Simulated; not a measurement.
Q: Isoelectronic series with 6 electrons, all held in the configuration [He] 2s2 2p2, which need not be the ground one along the series. All-electron calculation, Dirac Kohn-Sham, PBE, spin-unpolarised, spherical densities, point nucleus; open shells are shared between the two j in proportion to 2j + 1. Program: a radial shooting solver on a logarithmic mesh with Libxc functionals. Total energies (hartree) and mean radii <r> (bohr):

| ion | E (hartree) | 2p3/2 | 2p1/2 | 2s1/2 |
|---|---|---|---|---|
| C | -37.76481 | 1.800 | 1.799 | 1.571 |
| S10+ | -335.77476 | 0.3799 | 0.3782 | 0.4307 |
| Sc15+ | -599.05721 | 0.2746 | 0.2725 | 0.3154 |
| Fe20+ | -939.83619 | 0.2150 | 0.2125 | 0.2482 |
| Ga25+ | -1359.53690 | 0.1766 | 0.1736 | 0.2041 |
| Nb35+ | -2443.33358 | 0.1299 | 0.1260 | 0.1494 |
| Pd40+ | -3112.34539 | 0.1146 | 0.1102 | 0.1312 |
| Sb45+ | -3870.23537 | 0.1025 | 0.09757 | 0.1166 |
| Ba50+ | -4720.8759 | 0.09261 | 0.08719 | 0.1046 |
| Pm55+ | -5668.8931 | 0.08441 | 0.07848 | 0.09447 |
| Dy60+ | -6719.8228 | 0.07748 | 0.07102 | 0.08583 |
| Lu65+ | -7880.3190 | 0.07155 | 0.06454 | 0.07833 |
| Os70+ | -9158.4349 | 0.06641 | 0.05883 | 0.07173 |
| Tl75+ | -10564.0105 | 0.06191 | 0.05374 | 0.06586 |
| Rn80+ | -12109.2211 | 0.05793 | 0.04915 | 0.06057 |
| Pa85+ | -13809.3726 | 0.05439 | 0.04495 | 0.05575 |
| Cm90+ | -15684.0975 | 0.05121 | 0.04109 | 0.05133 |
| Md95+ | -17759.2285 | 0.04834 | 0.03748 | 0.04722 |
| Sg100+ | -20069.8896 | 0.04574 | 0.03408 | 0.04336 |
| Rg105+ | -22665.9402 | 0.04336 | 0.03082 | 0.03969 |
| Lv110+ | -25622.4339 | 0.04118 | 0.02766 | 0.03614 |

Estimate the row of Kr30+.

A: E (hartree) -1859.96220; 2p3/2 0.1497; 2p1/2 0.1463; 2s1/2 0.1728.

Run times: 22 timed runs behind this took 0.04 to 0.05 s of wall time each (median 0.04 s), on one thread (processor not recorded).
